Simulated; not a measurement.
Harmonic frequencies (cm⁻¹) at PBE0-D4/def2-TZVP from the program: 86, 88, 101, 109, 118, 154, 156, 161, 230, 423, 429, 481, 597, 602, 622, 691, 711, 736, 1195, 1219, 1221, 1439, 1442, 1445, 1451, 2706, 2724, 3030, 3033, 3106, 3108, 3117, 3122.

Each molecule was computed in one conformer, which needn't be the lowest.

Task: Which molecule is it?
A. `[CH3][AlH-]([CH3])[PH3+]`
B. `C[NH+](C)[InH3-]`
C. `[CH3][Al-]([CH3])([SH2+])[Cl]`
D. `[CH3][AlH-]([CH3])[SH2+]`

Result: C.

Wall-clock times of runs on species here: PBE0-D4/def2-TZVP vibrational analysis (4 runs), 3 to 3.9 min each. They ran on 4 threads of Arm Neoverse V1 (where recorded). Some shared hosts; development build.
